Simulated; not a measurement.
Species: the rutherfordium ion Rf3+. Configuration: [Rn] 5f14 7s1. All-electron calculation, scalar-relativistic Kohn-Sham, LDA (Slater exchange, VWN5 correlation), spin-polarised, spherical densities, finite nucleus; open shells are filled with parallel spins first (spin-orbit coupling, left out, can overturn this in heavy ions); Fermi nuclear charge, rms radius 5.95 fm (estimated from 0.836 A^(1/3) + 0.57 fm). Program: a radial shooting solver on a logarithmic mesh with Libxc functionals.

Radial electron density D(r) = 4 pi r^2 rho(r):

| r (bohr) | D(r) (e/bohr) | spin D(r) |
|---|---|---|
| 0.002655 | 109.6 | 0.00384 |
| 0.003628 | 133.8 | 0.00415 |
| 0.004916 | 151.5 | 0.00379 |
| 0.006716 | 157.5 | 0.00251 |
| 0.009176 | 149.3 | 0.000621 |
| 0.01254 | 136.7 | -0.000450 |
| 0.01699 | 140.6 | 0.00130 |
| 0.02321 | 173.6 | 0.00582 |
| 0.03171 | 209.4 | 0.00751 |
| 0.04332 | 200.3 | 0.00195 |
| 0.05871 | 169.5 | 0.00122 |
| 0.0802 | 189.3 | 0.0128 |
| 0.1096 | 205.3 | 0.00470 |
| 0.1497 | 149.4 | -0.000591 |
| 0.2029 | 147.5 | 0.0218 |
| 0.2771 | 146.0 | -0.00285 |
| 0.3786 | 75.54 | 0.0452 |
| 0.5131 | 59.30 | 0.00773 |
| 0.701 | 50.97 | 0.0246 |
| 0.9577 | 29.39 | 0.119 |
| 1.308 | 15.02 | -0.0167 |
| 1.773 | 5.602 | 0.244 |
| 2.422 | 1.452 | 0.561 |
| 3.309 | 0.3690 | 0.314 |
| 4.521 | 0.05137 | 0.0505 |
| 6.128 | 0.002044 | 0.00204 |

D(r) has 5 maxima, at r = 0.00650, 0.0352, 0.100, 0.240, 0.551 bohr, and minima at 0.0140, 0.0621, 0.173, 0.477 bohr, inside which lie 1.79, 10.63, 30.22, 63.23 electrons.

The run behind this took 0.38 s (wall time) on one thread (processor not recorded).
